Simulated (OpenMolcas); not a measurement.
What dynamic correlation does to the levels of Yb V

```yaml
Program: OpenMolcas 26.06
Basis: ANO-RCC-VQZP [9s8p6d4f3g2h]
Scalar_Hamiltonian: DKH2, point nucleus
Active_space: 12 electrons in 7 orbitals (4f)
State_averaging: 2S+1 = 3 even, 21 roots; 2S+1 = 1 even, 28 roots (27 in the spin-orbit step)
Spin-orbit_coupling: RASSI with atomic mean-field integrals over the reference wave functions, term energies averaged over their components
```

Methods on the same reference wave functions:
A. CASSCF
B. SS-CASPT2, IPEA 0.25 Eh, imaginary shift 0.1 Eh (closed shells correlated: 5s 5p)

Energies in cm⁻¹ above 4f¹² ³H₆, the measured ground level; measured values from the list in Tchang-Brillet, Wyart, Meftah and Ait Mammar, Atoms 6, 52 (2018).

```json
{"Level": "4f¹² ³H₆", "A": "0.0", "B": "0.0", "Measured": "0.0"}
{"Level": "4f¹² ³F₄ [55 %]", "A": "7292", "B": "6390", "Measured": ""}
{"Level": "4f¹² ³H₅", "A": "9715", "B": "9740", "Measured": "9580"}
{"Level": "4f¹² ³H₄ [57 %]", "A": "15226", "B": "14770", "Measured": "14405"}
{"Level": "4f¹² ³F₃", "A": "18317", "B": "16940", "Measured": "16372"}
{"Level": "4f¹² ³F₂", "A": "19610", "B": "17850", "Measured": "16877"}
{"Level": "4f¹² ¹G₄ [55 %]", "A": "25082", "B": "24750", "Measured": "24193"}
{"Level": "4f¹² ¹I₆", "A": "45254", "B": "42590", "Measured": "39038"}
{"Level": "4f¹² ³P₁", "A": "49856", "B": "45180", "Measured": "41081"}
{"Level": "4f¹² ³P₂ [64 %]", "A": "50970", "B": "46800", "Measured": "43120"}
{"Level": "4f¹² ³P₀", "A": "51420", "B": "46750", "Measured": "39792"}
```

Deviations, from unrounded energies. A percentage is the sum of absolute deviations over the sum of measured energies, with the sign that they share, or ± where signs differ.

| Against measurement | Levels | A | B |
| --- | --- | --- | --- |
| mean absolute deviation (cm-1) | 9 | 4600 | 2300 |
| fine structure of the ground term (%) | 2 | +4.0 | +2.2 |
| other terms of the ground configuration (%) | 7 | +18.2 | +9.3 |

B lies closest to measurement on these levels. The largest miss of B in the table is 4f¹² ³P₀, by +7000 cm-1. The ranking rests on the paired levels alone, and a cruder setting can come out closer through cancelling errors.

From A to B the spin-free energies of the other terms of 4f¹² shown, above ³H, scale by factors of 0.84 to 0.96, as is usual when dynamic correlation screens the repulsion within a d or f shell.

The lowest spin-free term lies below A's lowest term by 0.895 hartree in B.

The pairing of single computed levels and their measured partners. Energies are in cm⁻¹, with the miss, computed minus measured, in parentheses; the term weight is the lowest over the columns.

```json
{"Level": "4f¹² ³P₁", "Measured": "41081", "A": "49856 (+8775)", "B": "45180 (+4099)", "Term weight %": "100", "Paired by": "name (listed term from a fit)", "Pair": "firm"}
{"Level": "4f¹² ³P₀", "Measured": "39792", "A": "51420 (+11628)", "B": "46750 (+6958)", "Term weight %": "100", "Paired by": "name (listed term from a fit)", "Pair": "firm"}
```

"Name" means that the configuration has one term of that name, and list and calculation one level of it with that J. These measured values were read from a digital text, not a scan. As paired, the computed order differs from the listed one for the levels of 4f¹² ³P. The spin-orbit step lacks a higher ¹S term of 4f¹², which would mix with 4f¹² ³P₀ and lower it. The pairing is firm, so the calculation misses by these amounts.

CASPT2 breaks the degeneracy within a term, and the mean is taken; among the terms shown or strongly mixed into the levels shown the widest spread is 1100 cm-1 (4f¹² ¹I, B). Some high roots are left out of the spin-orbit mixing, which shifts the levels that they would mix with. Some firmly paired levels miss their measured energy by over 15 % even with CASPT2 (concerns B). Measured partners are found by configuration, term and J, whatever the size of the miss. A level has none where the measured list used here lacks it or the names do not pair, as when under 55 % of the level is one term. A level without a partner can miss by more than the paired ones, and the real levels can be mixed otherwise than the computed ones. Only configurations of the active space appear. The table leaves out levels that lie high or whose names do not pair safely across all columns.

The term weight is that of the spin-free term in the level, not the purity of its configuration. A share in square brackets marks a mixed level and gives the weight of the term that names it, the lowest over the columns.

Time and hardware: of two timed runs behind this, the shorter took 16 s of wall time and the longer 64 s, on one thread (processor not recorded). Launch command: `OMP_NUM_THREADS=1 MOLCAS_MEM=2252 MOLCAS_PROJECT=a pymolcas a.inp > a.log`.
